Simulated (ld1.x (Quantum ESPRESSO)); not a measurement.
Building the RRKJ potential for nitrogen (Wu–Cohen, scalar-relativistic).

ld1.x (Quantum ESPRESSO) 7.5 was run on this input:

```
&input
   title='N', zed=7., rel=1, dft='WC', iswitch=3,
   config='[He] 2s2 2p2 3d-2',
   nld=3, rlderiv=1.30, eminld=-4.0, emaxld=5.0, deld=0.02
 /
 &inputp
   pseudotype=2, tm=.false., lloc=0,
   nlcc=.false.,
   file_pseudopw='N.UPF', file_wfcaegen='ae.wfc', file_wfcncgen='nc.wfc', file_beta='beta', file_chi='chi'
 /
3
2P  2  1   2.00   0.00  1.10  1.10  0.0
3D  3  2  -2.00   0.10  1.20  1.20  0.0
2S  1  0   2.00   0.00  0.30  0.30  0.0
 &test
   configts(1)='2s2 2p2'
 /
```

Command:

```bash
ld1.x < N.in > N.out
```

Output (shortened: banner, matrices, multipoles, cross overlaps and the repeated all-electron block are left out):

```
[... start of the log left out ...]
     normalization and overlap integrals

     s(1S/1S) =  1.000000  <r> =   0.2300  <r2> =    0.0715  r(max) =   0.1483
     s(2S/2S) =  1.000000  <r> =   1.2457  <r2> =    1.8567  r(max) =   0.9916
     s(2P/2P) =  1.000000  <r> =   1.2734  <r2> =    2.0529  r(max) =   0.9200

     ------------------------ End of All-electron run ------------------------

     --------------------- Generating NC pseudopotential ---------------------

      Generating local pot.: lloc=0, matching radius rcloc =   0.3000

      Wfc   2P  rcut= 1.110  Estimated cut-off energy=      142.01 Ry
      This function has    0 nodes for 0 < r <    1.110

      Wfc   3D  rcut= 1.196  Estimated cut-off energy=      155.32 Ry
      This function has    0 nodes for 0 < r <    1.196

       Warning: n=1, l=0 expected 0 nodes, found 2
       Setting wfc to zero for this iteration
       (This warning will only be printed once per wavefunction)

       Warning: n=2, l=1 expected 0 nodes, found 3
       Setting wfc to zero for this iteration
       (This warning will only be printed once per wavefunction)

     ------------------- End of pseudopotential generation -------------------

     Computing logarithmic derivative in   1.29740

 %%%%%%%%%%%%%%%%%%%%%%%%%%%%%%%%%%%%%%%%%%%%%%%%%%%%%%%%%%%%%%%%%%%%%%%%%%%%%%
     Error in routine run_pseudo (1):
     Errors in PS-KS equation
 %%%%%%%%%%%%%%%%%%%%%%%%%%%%%%%%%%%%%%%%%%%%%%%%%%%%%%%%%%%%%%%%%%%%%%%%%%%%%%

     stopping ...
```

The run stopped because the pseudo-atom solver did not find the valence states with the expected number of nodes, which is the usual sign of a ghost state.

The run took about 0.6 s on one core of a shared server CPU.
